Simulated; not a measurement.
Results of a calculation; reference values are marked as such.
All-electron atom: Ne in 1s1 2s2 2p6 3p1 (not the ground configuration). Code: a radial shooting solver on a logarithmic mesh with Libxc functionals. Model: non-relativistic Kohn-Sham, PBE, spin-polarised, spherical densities, point nucleus; open shells are filled with parallel spins first.

X-ray form factor f0, the Fourier transform of the density (f0(0) = 10):

sin(theta)/lambda (1/angstrom)  f0 (electrons)
0.05                                     9.382
0.1                                      8.568
0.15                                     7.954
0.2                                      7.302
0.25                                     6.573
0.3                                      5.817
0.4                                      4.402
0.5                                      3.248
0.6                                      2.389
0.8                                      1.376
1                                        0.929
1.25                                     0.707
1.5                                      0.611
2                                        0.484

Cost: the run behind this took 0.16 s of wall time on one thread (processor not recorded).
